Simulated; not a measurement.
The gradient vanishes at this geometry of [AlBr2]+.

```xyz
3

Al     0.0002     0.0001     0.0001
Br    -0.1012     1.6620    -1.3847
Br     0.1010    -1.6621     1.3848
```
Charge +1, spin multiplicity 1.

Task: A frequency calculation with PBE/def2-TZVP, restricted follows. What does it show?

Result: Minimum. Harmonic wavenumbers (cm⁻¹): 109, 109, 247, 649.
